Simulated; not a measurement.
Values are calculated unless marked as measured or tabulated.
Cf3+, 95 electrons, occupied as [Rn] 5f9 (the NIST ground configuration). Level of theory: scalar-relativistic Kohn-Sham, PBE, spin-unpolarised, spherical densities, finite nucleus; Fermi nuclear charge, rms radius 5.84 fm (estimated from 0.836 A^(1/3) + 0.57 fm) (a radial shooting solver on a logarithmic mesh with Libxc functionals).

Local quantities along the radius. ELF = 1/(1 + alpha^2) is the electron localisation function; alpha = (tau - tau_W)/tau_unif compares the Pauli kinetic energy density with that of the uniform gas. tau is taken from the large components.

r (bohr)     ELF    alpha
0.0005129  1.000  0.01499
0.0005923  1.000  0.01578
0.0006895  1.000  0.01677
0.0007963  1.000  0.01788
0.0009197  1.000  0.01919
0.001062   1.000  0.02076
0.001236   0.999  0.02276
0.001428   0.999  0.02508
0.001649   0.999  0.02795
0.001905   0.999  0.03152
0.002217   0.999  0.03634
0.002561   0.998  0.04226
0.002957   0.998  0.05001
0.003415   0.996  0.06039
0.003976   0.994  0.07548
0.004592   0.991  0.09563
0.005303   0.985   0.1245
0.006124   0.973   0.1667
0.00713    0.948   0.2340
0.008234   0.901   0.3315
0.009509   0.814   0.4777
0.01098    0.679   0.6882
0.01278    0.512   0.9762
0.01476    0.390    1.251
0.01705    0.337    1.403
0.01969    0.359    1.338
0.02293    0.455    1.094
0.02648    0.583   0.8453
0.03058    0.690   0.6695
0.03531    0.743   0.5878
0.04111    0.731   0.6071
0.04748    0.643   0.7447
0.05483    0.493    1.014
0.06332    0.370    1.304
0.07372    0.366    1.316
0.08514    0.485    1.031
0.09832    0.632   0.7625
0.1136     0.701   0.6525
0.1322     0.648   0.7377
0.1527     0.470    1.061
0.1763     0.324    1.446
0.2036     0.372    1.299
0.237      0.577   0.8568
0.2738     0.702   0.6522
0.3162     0.696   0.6612
0.3651     0.556   0.8944
0.4251     0.342    1.388
0.4909     0.316    1.472
0.5669     0.494    1.013
0.6547     0.630   0.7669
0.7622     0.605   0.8073
0.8803     0.502   0.9958
1.017      0.427    1.157
1.174      0.440    1.128
1.367      0.511   0.9782
1.579      0.553   0.8985
1.823      0.522   0.9567
2.105      0.405    1.212
2.451      0.222    1.875
2.831      0.081    3.375
3.269      0.019    7.263
3.775      0.003    18.98
4.395      0.000    65.22
5.076      0.000    256.6

On this mesh the ELF has minima near r = 0.017, 0.074, 0.18, 0.49, 1.0 bohr, which separate the shells, and maxima near 0.035 (0.74), 0.11 (0.70), 0.27 (0.70), 0.65 (0.63), 1.6 (0.55).

Self-consistent cycle (total energy in hartree, residual of the potential): 1: -32881.93679, 3e+01; 2: -32907.85799, 1e+01; 3: -32911.79147, 2e+00; 4: -32911.00203, 1e+00; 5: -32911.27896, 4e-01; 6: -32911.31808, 8e-02; 7: -32911.32055, 2e-03; 8: -32911.32059, 4e-03; 9: -32911.32062, 3e-04; 10: -32911.32062, 2e-04; 11: -32911.32062, 8e-05; 12: -32911.32062, 5e-06; 13: -32911.32062, 6e-08; 14: -32911.32062, 6e-09.

Timing: the calculation behind this took 0.19 s on one thread (processor not recorded).
